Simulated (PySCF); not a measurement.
SMILES [O+]#[C-]->[W-]([Cl])(<-[C-]#[O+])(<-[C-]#[O+])(<-[C-]#[O+])<-[C-]#[O+], [C5ClO5W]-: shieldings with and without spin–orbit coupling

Cartesian coordinates in Å; atom numbers follow the order of the lines, from 1:
```xyz
12

W     0.0086   -0.0057    0.2094
Cl   -0.0074   -0.0250    2.7765
C     0.0196    0.0008   -1.7664
O     0.0263    0.0016   -2.9324
C     2.0670    0.0051    0.2281
O     3.2176    0.0094    0.2029
C    -2.0492   -0.0187    0.2078
O    -3.1997   -0.0259    0.1738
C    -0.0033    2.0517    0.2483
O    -0.0085    3.2024    0.2471
C     0.0198   -2.0640    0.2331
O     0.0247   -3.2146    0.2228
```

Total charge -1.

[PySCF 2.14 with density-fitted X2C routines: GIAO shieldings; PBE0/pcSseg-1 (x2c-TZVPall-2c with s functions decontracted on W, pcSseg-1 with s functions decontracted on Cl), isolated molecule, Gaussian nuclear model, structure from PBE0-D3(BJ)/def2-SVP]

Equivalent atoms are averaged.

Isotropic shieldings, scalar-relativistic X2C:
```
        atoms  σ (ppm)
           W1     4292
          Cl2   1344.0
           O4    -51.7
O6/O8/O10/O12    -61.5
           C3    -36.3
 C5/C7/C9/C11    -32.7
```

Question: Give the shieldings of the two-component calculation and the changes.

Answer: 
```tsv
atoms	place against the nearest atom past Zn	spin change	σ, full (ppm)
W1	itself	+3533	7825
Cl2	bonded	+42.5	1386.4
O4	2 bonds away	-2.8	-54.6
O6/O8/O10/O12	2 bonds away	-1.7	-63.1
C3	bonded	+10.9	-25.4
C5/C7/C9/C11	bonded	+5.2	-27.5
```

Spin change: spin–orbit X2C less spin-free X2C; at a heavy nucleus it also holds the spin-dependent field terms, which shield all compounds of the element alike (a few ppm at F already). Among H and C the largest spin change is at C3 (bonded): shielded by 10.9 ppm, so its chemical shift falls against a spin-free estimate.

Question: How much does spin–orbit coupling lower the total energy, and what happens to the HOMO–LUMO gap?

Answer: With screened-nuclear spin–orbit coupling the energy falls by 323.3 eV, nearly all of it in the cores of the heavy atoms; the gap goes from 4.06 to 3.97 eV.

Of two timed runs behind this (inputs of 12 atoms), the shorter took 6.1 min of wall time and the longer 24 min, on one thread of Arm Neoverse V1. The hosts were shared with other jobs.
